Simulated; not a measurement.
Reactions of `C=CC(C)=S`.

Gas-phase electronic energies from the program, PBE0-D4/def2-TZVP geometries. CBS: MP2 limit from def2 TZ/QZ plus the TZ coupled-cluster correction, frozen cores. This one scheme is used for every species. Functionals use def2-TZVPP. For Ge outer-core shells are correlated without core-valence functions, which leaves a few kJ/mol of doubt a bond. Scalar relativity is left out up to krypton. One conformer a species, not always the lowest.

```
                                                 reaction  HF/CBS(def2) (eV)  ωB97X-V (eV)  B2PLYP (eV)
`C=CC(C)=S` + `C#C[SiH](O)F` → `C#C[SiH](F)OC` + `C=CC=S`               0.50          0.64         0.61
                                 `C=CC(C)=S` → `C1=CSCC1`              -0.45         -0.69        -0.46
      `C=CC(C)=S` + `C#CCOC=O` → `C#CCOC(=O)C=C` + `CC=S`              -0.13         -0.05        -0.02
                      `C=CC(C)=S` + H₂S → `C=CS` + `CC=S`               0.34          0.37         0.36
   `C=CC(C)=S` + `[OH][GeH3]` → `CC(=S)[O][GeH3]` + `C=C`               0.09          0.09         0.15
                                 `C=CC(C)=S` → `CCC1=CS1`               1.47          1.26         1.39
```

(1) Give the CCSD(T)/CBS values in the same order. (Best estimate.)

Largest T1 diagnostic: 0.017, for `C=CC(C)=S`.

Answers

(1) The program gave: 0.68, -0.56, -0.02, 0.40, 0.19, 1.34 eV.

Wall times of runs on species here (3 to 14 atoms): PBE0-D4/def2-TZVPP single point (14 runs), 0.25 to 17 s each on 2 to 4 threads, plus one NVIDIA H100 GPU for one of the runs; PBE0-D4/def2-TZVP vibrational analysis (10 runs), 2.9 s to 4.2 min each on 2 to 4 threads. They ran on various AMD EPYC, Arm Neoverse and Intel Xeon processors (where recorded). Some hosts and some GPUs were shared, so the times are rough. The program was a development build.
